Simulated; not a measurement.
`FBSCF` + `FBS` → `FBBF` + `FCSS`  (formal exchange of groups at a B–S bond)

Gas-phase electronic energies from the program, PBE0-D4/def2-TZVP geometries. CCSD(T)/CBS adds triple-zeta CCSD(T) − MP2 to the extrapolated MP2 energy (def2 sets, frozen cores). This one scheme is used for every species. Functionals use def2-TZVPP. One conformer a species, not always the lowest.

```csv
level,ΔE (kJ/mol)
LDA (SPW92),239.2
r2SCANh-D4,238.0
r2SCAN0-D4,237.4
revPBE,220.5
MP2/def2-SVP,273.9
SCS-MP2/def2-TZVPP,233.0
CCSD/def2-TZVPP,231.5
CCSD/CBS(def2),224.4
```

What does CCSD(T)/CBS give? (An estimate is asked.)

The calculation gave: +227.4 kJ/mol. The listed levels differ from it by 11.8, 10.6, 10.0, -6.9, 46.5, 5.6, 4.1, -3.0 kJ/mol.

Largest T1 diagnostic among the species: 0.014.

Leaving LDA and LC-ωPBE aside and taking each functional with its dispersion term where it has one, the values, not all of them listed here, spread over 19.7 kJ/mol, from BLYP-D4 to B97M-V. LDA lies +13.7 kJ/mol from PBE without D4. In def2-TZVPP, CCSD(T) changes the Hartree–Fock value by +12.6 kJ/mol (the triples alone add +3.0 kJ/mol) and MP2 changes it by +19.9 kJ/mol.

CCSD(T)/CBS has its own doubt, a few kJ/mol and more with outer-core shells, so smaller differences from it don't rank the levels.

Wall times of runs on species here (5 to 8 atoms): CCSD(T)/def2-SVP single point (4 runs), 0.35 to 4.9 s each; PBE0-D4/def2-TZVP vibrational analysis (4 runs), 15 s to 2.3 min each. They ran on 2 threads of Arm Neoverse V1 or Arm Neoverse V2 (where recorded). Some hosts were shared, and the program was a development build.
